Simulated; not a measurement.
Mg V, configuration 1s1.75 2s2 2p4 3d0.25 (fractional occupations, a model configuration). Calculated with a radial shooting solver on a logarithmic mesh with Libxc functionals: non-relativistic Kohn-Sham, BP86, spin-polarised, spherical densities, point nucleus; open shells are filled with parallel spins first.

Unscreened Slater integrals over Kohn-Sham orbitals (cm^-1). They are taken over the spin-up orbitals. Empty in this configuration: 3s.

integral,value
"F0(3d,3d)",96383
"F2(3d,3d)",48757
"F4(3d,3d)",31305
"F0(3d,2p)",126380
"F2(3d,2p)",25269
"G1(3d,2p)",18354
"G3(3d,2p)",10394
"F0(3d,2s)",126130
"G2(3d,2s)",15255
"F0(3d,1s)",128170
"G2(3d,1s)",114.79
"F0(3d,3s)",100510
"G2(3d,3s)",47671
"F0(2p,2p)",344310
"F2(2p,2p)",160130
"F0(2p,2s)",325450
"G1(2p,2s)",193180
"F0(2p,1s)",479730
"G1(2p,1s)",69049
"F0(2p,3s)",139250
"G1(2p,3s)",12334
"F0(2s,2s)",312970
"F0(2s,1s)",440950
"G0(2s,1s)",36936
"F0(2s,3s)",137710
"G0(2s,3s)",9779.3
"F0(1s,1s)",1590400
"F0(1s,3s)",155050
"G0(1s,3s)",5366.1
"F0(3s,3s)",105730

Derived for the open shells (J is the average intra-shell exchange parameter used in DFT+U). 2p: J = F2/5 = 32030 cm^-1; in LS coupling 1D lies 6 F2/25 = 38430 cm^-1 above 3P. 3d: Racah B = F2/49 - 5 F4/441 = 640.1 cm^-1, C = 35 F4/441 = 2485 cm^-1, C/B = 3.88, F4/F2 = 0.642, J = (F2 + F4)/14 = 5719 cm^-1.

The calculation behind this took 0.11 s of wall time on one thread of Intel Xeon Platinum 8375C. The host was shared with other jobs, which can slow a run.
